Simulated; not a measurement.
Reactions of C₃H₅FOSi, SMILES `FC1=CO[SiH2]C1`.

Calculated with an electronic-structure code (gas phase, PBE0-D4/def2-TZVP geometries, no zero-point term in ΔE). CCSD(T)/CBS is the MP2 limit (def2-TZVPP, def2-QZVPP) plus CCSD(T) − MP2 in def2-TZVPP, frozen cores. This one scheme is used for every species, atoms too. Open shells (•) are unrestricted, without spin–orbit coupling. Spin–orbit coupling would lower the free atoms: a little for C, F, O, Si. Each species was taken in one conformer, which may not be the lowest.

Problem. Order these by ΔE at CCSD(T)/CBS, lowest first. (Estimate.)
A. `FC1=CO[SiH2]C1` → `C/C(F)=C1\O[SiH2]1`
B. `FC1=CO[SiH2]C1` → 3 C• + F• + 5 H• + O• + Si•
C. `FC1=CO[SiH2]C1` → `C#C[SiH](F)OC`
D. `FC1=CO[SiH2]C1` → `FCOC1=C[SiH2]1`
E. `FC1=CO[SiH2]C1` → `CC1(F)[SiH2]C1=O`

Solution. C (-139.6 kJ/mol), A (+154.9 kJ/mol), D (+246.7 kJ/mol), E (+262.0 kJ/mol), B (+4504.7 kJ/mol).

Largest T1 diagnostic: 0.016, for `CC1(F)[SiH2]C1=O`.

Wall times of runs on species here (11 atoms): PBE0-D4/def2-TZVPP single point (5 runs), 2.6 to 4 s each; CCSD(T)/def2-TZVPP single point (5 runs), 3.3 to 5.6 min each. They ran on 4 threads of Arm Neoverse V1 or Arm Neoverse V2. The hosts were shared with other jobs. The program was a development build.
